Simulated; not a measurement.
The nuclear charge of the francium ion Fr2+ is varied continuously with 85 electrons held in [Hg] 6p5. Calculated with a radial shooting solver on a logarithmic mesh with Libxc functionals: scalar-relativistic Kohn-Sham, PBE, spin-polarised, spherical densities, finite nucleus; open shells are filled with parallel spins first (spin-orbit coupling, left out, can overturn this in heavy ions); Fermi nuclear charge, rms radius 5.6951 fm. By the Hellmann-Feynman theorem dE/dZ = E(electron-nucleus)/Z, the electronic potential at the nucleus (averaged over a nucleus of fixed radius). The scalar-relativistic energy here is not variational (the density holds large components alone), so the two differ by a part that grows with Z.

Z,E (hartree),E(electron-nucleus)/Z (hartree),HOMO,e(HOMO) (eV),<r> HOMO (bohr)
86.5,-23895.5487,-692.818,6p,-20.833,2.244
86.6,-23965.6641,-694.103,6p,-21.924,2.224
86.7,-24035.9117,-695.389,6p,-23.030,2.205
86.8,-24106.2916,-696.677,6p,-24.150,2.187
86.9,-24176.8039,-697.966,6p,-25.284,2.168
87,-24247.4488,-699.256,6p,-26.432,2.151
87.1,-24318.2264,-700.547,6p,-27.593,2.134
87.2,-24389.1369,-701.840,6p,-28.767,2.117
87.3,-24460.1803,-703.134,6p,-29.955,2.100
87.4,-24531.3568,-704.429,6p,-31.156,2.085
87.5,-24602.6667,-705.725,6p,-32.370,2.069
87.6,-24674.1099,-707.023,6p,-33.597,2.054
87.7,-24745.6867,-708.322,6p,-34.836,2.039
87.8,-24817.3972,-709.622,6p,-36.088,2.024
87.9,-24889.2415,-710.924,6p,-37.353,2.010
88,-24961.2199,-712.227,6p,-38.630,1.996

The central difference of E at Z = 87 is -707.112 hartree, to compare with the third column; the second derivative is -13.3 hartree.

Timing: 16 timed runs behind this took 0.29 to 0.34 s of wall time each (median 0.31 s), on one thread (processor not recorded).
